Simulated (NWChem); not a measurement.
System: C$_{2}$H$_{4}$AgF; SMILES of its parts C=C.[Ag][F]

The following NWChem deck was run.

```
start job
memory heap 200 mb stack 900 mb global 1100 mb
geometry units angstroms noautoz
  Ag     0.000000     0.000000     0.207196
  F      0.000000     0.000000     2.157150
  C      0.000000    -0.683959    -1.898271
  C      0.000000     0.683959    -1.898271
  H      0.930763    -1.251191    -1.998110
  H     -0.930763    -1.251191    -1.998110
  H     -0.930763     1.251191    -1.998110
  H      0.930763     1.251191    -1.998110
end
basis spherical
  * library def2-svp
end
ecp
  Ag library def2-ecp
end
dft
  xc xwpbe 0.80 cpbe96 1.0 hfexch 1.00
  cam 0.2 cam_alpha 0.2 cam_beta 0.8
  iterations 150
  mulliken
end
task dft energy
```

Geometry: optimised at PBE0/def2-SVP. def2 effective core potentials on Ag; no spin-orbit coupling.

Task: What results follow from this input? (LRC-wPBEh/def2-SVP with def2 effective core potentials on Ag.) Quantities: energy (Ha); highest occupied level (eV); orbital gap (eV); dipole (D).

Result: 
| Quantity | Result |
|---|---|
| energy (Ha) | -325.11 |
| highest occupied level (eV) | -9.38 |
| orbital gap (eV) | 9.32 |
| dipole (D) | 6.53 |
